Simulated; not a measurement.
Values are calculated unless marked as measured or tabulated.
Problem. The table gives one normalised radial function P(r) = r R(r) of Fr in [Rn] 7s1 (r in bohr). Code: a radial shooting solver on a logarithmic mesh with Libxc functionals. Model: scalar-relativistic Kohn-Sham, LDA (Slater exchange, Perdew-Wang correlation), spin-polarised, spherical densities, point nucleus; open shells are filled with parallel spins first (spin-orbit coupling, left out, can overturn this in heavy ions).

r         P
0.001829   0.0206
0.002538   0.0245
0.003524   0.0281
0.004892   0.0306
0.006791   0.0304
0.009427   0.0256
0.01309    0.0143
0.01817   -0.0045
0.02522   -0.0276
0.03501   -0.0451
0.0486    -0.0407
0.06746   -0.0035
0.09365    0.0493
0.13       0.0622
0.1805    -0.0055
0.2505    -0.0873
0.3478    -0.0492
0.4828     0.0915
0.6756     0.1191
0.9378    -0.0580
1.302     -0.2159
1.807     -0.1255
2.509      0.1626
3.483      0.4150
4.835      0.4739
6.711      0.3573
9.316      0.1775
12.93      0.0523
17.95      0.0080

Which n and l does it have? It may be an empty orbital.

Solution. n = 7, l = 0: the number of nodes gives n - l - 1 = 6, the rise at small r (about r^(l+1), flatter next to the nucleus through relativity) gives l, and the extent must fit the shell. The curve is that of 7s down; the table hardly tells the two spins apart. 7s down (empty): eigenvalue -2.039 eV, 6 radial nodes at r = 0.0170, 0.0690, 0.177, 0.393, 0.860, 2.11 bohr, <r> = 5.45 bohr, 90 % of the charge inside 8.16 bohr.

Run time: the run behind this took 0.33 s of wall time on one thread of Arm Neoverse V2. The host was shared, so the time is rough.
